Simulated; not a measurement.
Reactions of C3H7CdF, SMILES `C[CH](C)[Cd][F]`.

Program: an electronic-structure code. Geometries: PBE0-D4/def2-TZVP. ΔE: electronic, gas phase. CCSD(T)/CBS adds triple-zeta CCSD(T) − MP2 to the extrapolated MP2 energy (def2 sets, frozen cores). This one scheme is used for every species, atoms too. For atomizations the MP2-based limit and the directly extrapolated one differ by several kJ/mol either way, and by 10 to 25 for some Ge, Se and Sn compounds, so smaller differences from it don't rank the levels. Functionals use def2-TZVPP. No spin–orbit coupling; open shells (•) take unrestricted orbitals. Spin–orbit coupling would lower the free atoms: a little for C, F. Elements past krypton have def2 core potentials. Bonds to Cd, Ga, Ge are less sure, by a few kJ/mol each and by 10 to 20 or more in all where they break to atoms, as the def2 sets lack core-valence functions. Scalar relativity is left out up to krypton. One conformer a species, not always the lowest.

| reaction | CCSD(T)/CBS(def2) (kJ/mol) |
| --- | --- |
| `C[CH](C)[Cd][F]` + `[CH3][Al]([F])[F]` → `[CH3][Cd][CH](C)C` + `[F][Al]([F])[F]` | -82 |
| `C[CH](C)[Cd][F]` + `C[N](C)[GeH]` → `C[N](C)[Cd][F]` + `C[CH](C)[GeH]` | ? |
| `C[CH](C)[Cd][F]` + `C[NH][AlH][SiH3]` → `C[NH][Al]([CH3])[SiH3]` + `C[CH2][Cd][F]` | ? |
| `C[CH](C)[Cd][F]` + CH₄ → `[CH3][Cd][CH](C)C` + H–F | 86 |
| `C[CH](C)[Cd][F]` + `[NH2][GaH][CH2]F` → `C[NH][GaH][CH2]F` + `C[CH2][Cd][F]` | 33 |
| `C[CH](C)[Cd][F]` + CH₃OH → `C[O][Cd][F]` + `CCC` | -12 |
| `C[CH](C)[Cd][F]` → 3 C• + Cd (atom) + F• + 7 H• | 4249 |
| `C[CH](C)[Cd][F]` + `N[SiH2][SiH3]` → `C[CH](C)[Cd][NH2]` + `F[SiH2][SiH3]` | ? |
| `C[CH](C)[Cd][F]` + `FCN[SiH3]` → `CN([SiH3])CF` + `C[CH2][Cd][F]` | 24 |
| `C[CH](C)[Cd][F]` + HCl → `[F][Cd][Cl]` + `CCC` | -136 |

Task: Fill in the missing values. (Best estimate.)

Result: The calculation gave: `C[CH](C)[Cd][F]` + `C[N](C)[GeH]` → `C[N](C)[Cd][F]` + `C[CH](C)[GeH]`: +118.5 kJ/mol; `C[CH](C)[Cd][F]` + `C[NH][AlH][SiH3]` → `C[NH][Al]([CH3])[SiH3]` + `C[CH2][Cd][F]`: -49.7 kJ/mol; `C[CH](C)[Cd][F]` + `N[SiH2][SiH3]` → `C[CH](C)[Cd][NH2]` + `F[SiH2][SiH3]`: -15.8 kJ/mol.

Largest T1 diagnostic: 0.018, for `C[O][Cd][F]`.

Wall-clock times of runs on species here (2 to 15 atoms): PBE0-D4/def2-TZVPP single point (24 runs), 0.15 to 15 s each on 2 to 4 threads, plus one NVIDIA H100 GPU for one of the runs; PBE0-D4/def2-TZVP vibrational analysis (18 runs), 1.2 s to 5.5 min each on 2 to 4 threads, plus one NVIDIA H100 GPU for one of the runs. They ran on various AMD EPYC, Arm Neoverse and Intel Xeon processors (where recorded). Some hosts and some GPUs were shared, and the program was a development build.
